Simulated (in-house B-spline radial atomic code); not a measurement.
## Ionising Fm3+ with different functionals

Computed with an all-electron radial atomic-structure program (B-spline basis): scalar-relativistic (spin-free X2C) Hamiltonian, Fermi nucleus of rms radius 5.88517 fm, spin-polarised at highest spin, spherical fractional occupations for the functionals, and exact exchange of hybrids averaged over the configuration. The ionisation energy is the difference of two self-consistent energies, [Rn] 5f11 → [Rn] 5f10, without Breit or QED terms; ε is the level of the shell that loses the electron (its least bound occupied spin orbital). There is no spin-orbit coupling in this Hamiltonian.

```json
{"method": "PBE0", "rung": "global hybrid", "ΔSCF (eV)": "41.09", "-ε(5f) (eV)": "35.84"}
{"method": "B3LYP", "rung": "global hybrid", "ΔSCF (eV)": "41.20", "-ε(5f) (eV)": "35.41"}
{"method": "TPSSh", "rung": "global hybrid", "ΔSCF (eV)": "41.23", "-ε(5f) (eV)": "34.34"}
{"method": "BHandHLYP", "rung": "global hybrid", "ΔSCF (eV)": "40.30", "-ε(5f) (eV)": "37.84"}
{"method": "r2SCAN0", "rung": "global hybrid", "ΔSCF (eV)": "40.81", "-ε(5f) (eV)": "35.60"}
{"method": "B97-1", "rung": "global hybrid", "ΔSCF (eV)": "41.16", "-ε(5f) (eV)": "35.46"}
{"method": "HSE06", "rung": "range-separated hybrid", "ΔSCF (eV)": "41.04", "-ε(5f) (eV)": "35.38"}
{"method": "wB97X", "rung": "range-separated hybrid", "ΔSCF (eV)": "40.92", "-ε(5f) (eV)": "38.24"}
{"method": "CAM-B3LYP", "rung": "range-separated hybrid", "ΔSCF (eV)": "41.07", "-ε(5f) (eV)": "37.29"}
{"method": "LC-wPBE", "rung": "range-separated hybrid", "ΔSCF (eV)": "41.23", "-ε(5f) (eV)": "38.59"}
```

Question: Among the functionals, which spreads more, the ΔSCF values or the orbital energies?

Answer: The orbital energies: ΔSCF values span about 0.93 eV and the orbital energies 4.25 eV; here energy differences depend much less on the functional than eigenvalues do.

Question: How do they compare with the NIST value?

Answer: NIST lists 39.3 eV ± 0.4 (semi-empirical, ground level to ground level). Errors run from +1.00 to +1.93 eV. The correlated functionals all miss on the same side by more than they spread, so the cause is common to them (spin-orbit coupling, Breit-QED terms, multiplet and fine-structure energies, or a listed next ion that isn't the cheapest removal here) and closeness doesn't rank the functionals.

Cost: 10 timed runs behind this took 0.94 to 7.7 s of wall time each (median 1.4 s), on one thread (processor not recorded).
